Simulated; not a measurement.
One geometry of C9H16B, a doped cluster cut from the lattice of diamond (B on a surface site), several levels of theory.

```yaml
crystal:
  periodic: [false, false, false]
  atoms:
    - {symbol: C, position_ang: [-0.906590, 0.892490, -0.899327]}
    - {symbol: B, position_ang: [1.064042, -0.836947, -1.024614]}
    - {symbol: C, position_ang: [-0.896479, -0.876663, 0.886204]}
    - {symbol: C, position_ang: [0.898762, 0.907378, 0.904585]}
    - {symbol: C, position_ang: [-1.796256, 0.009031, 0.003745]}
    - {symbol: C, position_ang: [-0.117828, -1.866803, 0.071841]}
    - {symbol: C, position_ang: [-0.079543, -0.009712, -1.819239]}
    - {symbol: C, position_ang: [0.004719, 1.769186, -0.013326]}
    - {symbol: C, position_ang: [1.851210, 0.034300, 0.069649]}
    - {symbol: C, position_ang: [0.005880, -0.002239, 1.777945]}
    - {symbol: H, position_ang: [-1.575889, 1.553138, -1.496151]}
    - {symbol: H, position_ang: [1.684993, -1.703987, -1.636593]}
    - {symbol: H, position_ang: [-1.561995, -1.488474, 1.551568]}
    - {symbol: H, position_ang: [1.470916, 1.580136, 1.581926]}
    - {symbol: H, position_ang: [-2.469227, -0.622007, -0.615437]}
    - {symbol: H, position_ang: [-2.443281, 0.642883, 0.646754]}
    - {symbol: H, position_ang: [-0.696032, -2.464865, -0.654922]}
    - {symbol: H, position_ang: [0.653707, -2.452775, 0.605046]}
    - {symbol: H, position_ang: [-0.726599, -0.629988, -2.474238]}
    - {symbol: H, position_ang: [0.554214, 0.608711, -2.506924]}
    - {symbol: H, position_ang: [0.638753, 2.421433, -0.651957]}
    - {symbol: H, position_ang: [-0.622782, 2.448193, 0.604934]}
    - {symbol: H, position_ang: [2.544289, 0.687728, -0.516860]}
    - {symbol: H, position_ang: [2.514455, -0.570891, 0.725875]}
    - {symbol: H, position_ang: [-0.629526, 0.614769, 2.448985]}
    - {symbol: H, position_ang: [0.636067, -0.644012, 2.430530]}
basis:
  gaussian: {orbitals: def2-TZVP, fitting: {mean_field: def2-universal-jkfit}, initial_orbitals: start.molden}
magnetization: {spin_polarized: true, initial_magnetization: 1}
hamiltonian: {xc: r2scan, dispersion: d4}
scf: {omitted_lower_state_checks: [starts]}
output: {forces: true, orbitals: {seedname: orbitals}}
```

The file start.molden holds the orbitals of an earlier run on this structure, at another level or in another basis.

```sh
$ dft run in.yaml --threads 2 --pin off --events-out ev --progress --plain --max-ram 32768MiB --backend cuda --devices 0, --max-vram 18GiB
```

Shortened log:

```
Functional definition: r2SCAN
1038 factors; integrals over basis functions are off by at most 3.9e-1 eV
mean field evaluation 1: about -10266.4900 eV, gradient 4.6e0 eV
mean field evaluation 2: about -10266.5669 eV, gradient 7.3e-2 eV
mean field evaluation 4: about -10266.5709 eV, gradient 5.8e-4 eV
mean field -10266.57090192 eV, -377.2895217138 hartree, gradient 1.4e-5 eV, S^2 0.755862; 0 other end points of the search recorded, 0 dependent functions left out
reference -10266.57092109 eV, -377.2895224185 hartree; 38, 37 occupied and 368, 369 virtual orbitals, 1038 factors
Total energy: -10266.80448635 eV, -377.2981057832 hartree
Atom 0 at    -0.906590     0.892490    -0.899327 Å, force    -0.264065     0.189392    -0.122086 eV/Å
Atom 1 at     1.064042    -0.836947    -1.024614 Å, force     0.270863     0.109788    -0.350517 eV/Å
Atom 2 at    -0.896479    -0.876663     0.886204 Å, force    -0.184011    -0.101488     0.157835 eV/Å
Atom 3 at     0.898762     0.907378     0.904585 Å, force     0.097268     0.161412     0.209000 eV/Å
Atom 4 at    -1.796256     0.009031     0.003745 Å, force    -0.244337     0.012242    -0.021029 eV/Å
Atom 5 at    -0.117828    -1.866803     0.071841 Å, force    -0.195581    -0.584021     0.254663 eV/Å
Atom 6 at    -0.079543    -0.009712    -1.819239 Å, force     0.192352    -0.078613    -0.268063 eV/Å
Atom 7 at     0.004719     1.769186    -0.013326 Å, force     0.012700     0.305307    -0.015839 eV/Å
Atom 8 at     1.851210     0.034300     0.069649 Å, force     0.282821    -0.061883    -0.046165 eV/Å
Atom 9 at     0.005880    -0.002239     1.777945 Å, force     0.025960     0.002335     0.280563 eV/Å
Atom 10 at    -1.575889     1.553138    -1.496151 Å, force     0.298339    -0.268285     0.250480 eV/Å
Atom 11 at     1.684993    -1.703987    -1.636593 Å, force    -0.236663     0.271945     0.237036 eV/Å
Atom 12 at    -1.561995    -1.488474     1.551568 Å, force     0.281956     0.217756    -0.267418 eV/Å
Atom 13 at     1.470916     1.580136     1.581926 Å, force    -0.232067    -0.282218    -0.293997 eV/Å
Atom 14 at    -2.469227    -0.622007    -0.615437 Å, force     0.309157     0.258031     0.250269 eV/Å
Atom 15 at    -2.443281     0.642883     0.646754 Å, force     0.300050    -0.268404    -0.257909 eV/Å
Atom 16 at    -0.696032    -2.464865    -0.654922 Å, force     0.300222     0.319076     0.315906 eV/Å
Atom 17 at     0.653707    -2.452775     0.605046 Å, force    -0.348913     0.297626    -0.259237 eV/Å
Atom 18 at    -0.726599    -0.629988    -2.474238 Å, force     0.255303     0.274992     0.292054 eV/Å
Atom 19 at     0.554214     0.608711    -2.506924 Å, force    -0.316818    -0.193933     0.251139 eV/Å
Atom 20 at     0.638753     2.421433    -0.651957 Å, force    -0.256214    -0.304149     0.259436 eV/Å
Atom 21 at    -0.622782     2.448193     0.604934 Å, force     0.250376    -0.303890    -0.246612 eV/Å
Atom 22 at     2.544289     0.687728    -0.516860 Å, force    -0.290944    -0.238650     0.247579 eV/Å
Atom 23 at     2.514455    -0.570891     0.725875 Å, force    -0.303040     0.262123    -0.248855 eV/Å
Atom 24 at    -0.629526     0.614769     2.448985 Å, force     0.251411    -0.259516    -0.309796 eV/Å
Atom 25 at     0.636067    -0.644012     2.430530 Å, force    -0.256125     0.263025    -0.298436 eV/Å
Dipole moment:    -0.313942    -0.022880     0.266506 e Å
Checks for a lower state left out: starts
```

Hardware: 2 threads of AMD EPYC 7R13 on a shared host and a share (18 GiB) of an NVIDIA H100 80GB HBM3. Wall time 7.5 s, peak host memory 0.98 GiB.

First input, but with `gaussian: {orbitals: 6-31G}`, `hamiltonian: {xc: hf}`, `output: {orbitals: {seedname: orbitals}}` (abridged; 2.9 s):

```
Functional definition: HF
mean field -10193.41942514 eV, -374.6012545261 hartree, gradient 2.7e-5 eV, S^2 0.760974
Total energy: -10193.41942514 eV, -374.6012545261 hartree
Checks for a lower state left out: starts
```

First input, but with `gaussian: {orbitals: 6-31G}`, `hamiltonian: {xc: {name: B3LYP}, dispersion: d4}`, `output: {orbitals: {seedname: orbitals}}` (abridged; 3.8 s):

```
Functional definition: B3LYP
mean field evaluation 16: about -10266.7866 eV, gradient 3.4e-4 eV
mean field -10266.78656832 eV, -377.2974473080 hartree, gradient 6.5e-5 eV, S^2 0.752938
Total energy: -10268.14276003 eV, -377.3472864339 hartree
Checks for a lower state left out: starts
```

As the first input, with `hamiltonian: {xc: {name: wB97M-V}}`, `output: {orbitals: {seedname: orbitals}}` (abridged; 14 s):

```
Functional definition: wB97M-V
mean field -10267.47500248 eV, -377.3227467966 hartree, gradient 2.7e-5 eV, S^2 0.753674
Total energy: -10267.47506691 eV, -377.3227491642 hartree
Checks for a lower state left out: starts
```

First input, but with `gaussian: {orbitals: def2-SVP, initial_orbitals: start.molden}`, `correlation: {method: ccsd_t}`, `scf: {omitted_lower_state_checks: [starts, cluster_reference]}`, `output: {orbitals: {seedname: orbitals}}` and without the key `hamiltonian` (abridged; 18 s):

```
Functional definition: HF
mean field -10190.33872368 eV, -374.4880408354 hartree, gradient 4.3e-6 eV, S^2 0.761350
10 core orbitals not correlated: weight in the atoms' cores, before any rotation towards them, 1.000 or more for the frozen orbitals, at most 0.000 for the correlated occupied ones
second order -36.57414982 eV of doubles, -0.00000000 eV of singles
cycle   1  -38.29737887 eV  change    -1.7e0 eV  update   1.3e-1
cycle   2  -39.30358723 eV  change    -1.0e0 eV  update   3.8e-2
cycle   3  -39.49370769 eV  change   -1.9e-1 eV  update   2.2e-2
cycle   4  -39.50198780 eV  change   -8.3e-3 eV  update   9.0e-3
cycle   5  -39.50330274 eV  change   -1.3e-3 eV  update   6.5e-3
cycle   6  -39.50353764 eV  change   -2.3e-4 eV  update   3.1e-3
cycle   7  -39.50314515 eV  change    3.9e-4 eV  update   1.6e-3
cycle   8  -39.50359683 eV  change   -4.5e-4 eV  update   8.5e-4
cycle   9  -39.50372329 eV  change   -1.3e-4 eV  update   5.0e-4
cycle  10  -39.50346889 eV  change    2.5e-4 eV  update   2.8e-4
cycle  11  -39.50376573 eV  change   -3.0e-4 eV  update   1.6e-4
cycle  12  -39.50378826 eV  change   -2.3e-5 eV  update   7.9e-5
cycle  13  -39.50381070 eV  change   -2.2e-5 eV  update   4.0e-5
perturbative correction -1.42089284 eV, -0.0522168487 hartree
Total energy: -10231.26342722 eV, -375.9919959507 hartree
Checks for a lower state left out: starts, cluster_reference
```

Geometry: PBE-D4/def2-SVP.

B3LYP takes the VWN-RPA correlation. Correlated methods freeze 10 core orbitals. Single mean-field runs in def2-TZVP are fitted with def2-universal-jkfit.
